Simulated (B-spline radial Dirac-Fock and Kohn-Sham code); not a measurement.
**X-ray lines that fill the 2s vacancy in Pa⁶⁺**

System: Pa⁶⁺, configuration [Xe] 4f14 5d10 6s2 6p5.

Input file task.json (cfg lists n, l and occupation; rrms is the nuclear radius in fm):

```json
{"items": [{
  "Z": 91,
  "q": 6,
  "cfg": [[1, 0, 2], [2, 0, 2], [2, 1, 6], [3, 0, 2], [3, 1, 6], [3, 2, 10], [4, 0, 2], [4, 1, 6], [4, 2, 10], [4, 3, 14], [5, 0, 2], [5, 1, 6], [5, 2, 10], [6, 0, 2], [6, 1, 5]],
  "A": 231,
  "rrms": 5.6995,
  "do": ["binding", "quiet", "decay"],
  "holes": ["K", "L1", "L2", "L3", "M1", "M2", "M3", "M4", "M5", "N1", "N2", "N3", "N4", "N5", "N6", "N7"]
}]}
```

Launch: `python xray_run.py task.json out`

Calculated with an atomic code on a B-spline grid, using independent-particle radiative and Coulomb Auger rates from relativistic LDA hole-state orbitals, with Dirac-Fock energies.

```tsv
line	multipole	energy (eV)	width (meV)	share (%)
L1-L2	E1	801.2	0.287	0.0124
L1-L3	E1	4383.6	120	5.17
L1-M2	E1	16102.6	806	34.7
L1-M3	E1	16932.9	724	31.1
L1-M4	E2	17503.3	36.5	1.57
L1-M5	E2	17670.4	54.4	2.34
L1-N2	E1	19884.9	216	9.30
L1-N3	E1	20102.1	221	9.51
L1-N4	E2	20362.5	6.01	0.258
L1-N5	E2	20402.6	9.65	0.415
L1-O2	E1	20867.8	52.6	2.26
L1-O3	E1	–	54.9	2.36
L1-O4	E2	21017.4	1.11	0.0476
L1-O5	E2	21025.1	1.80	0.0776
L1-P2	E1	21098.8	9.68	0.416
L1-P3	E1	21109.7	10.3	0.443
```

The listed lines hold 100.0 % of the radiative rate. A dash stands for an energy that rests on an unreliable hole state. The radiative width is 2.33 eV in the length form and 2.34 eV in the velocity form; the two differ because the transition energies are not eigenvalue differences of the potential that gave the orbitals.
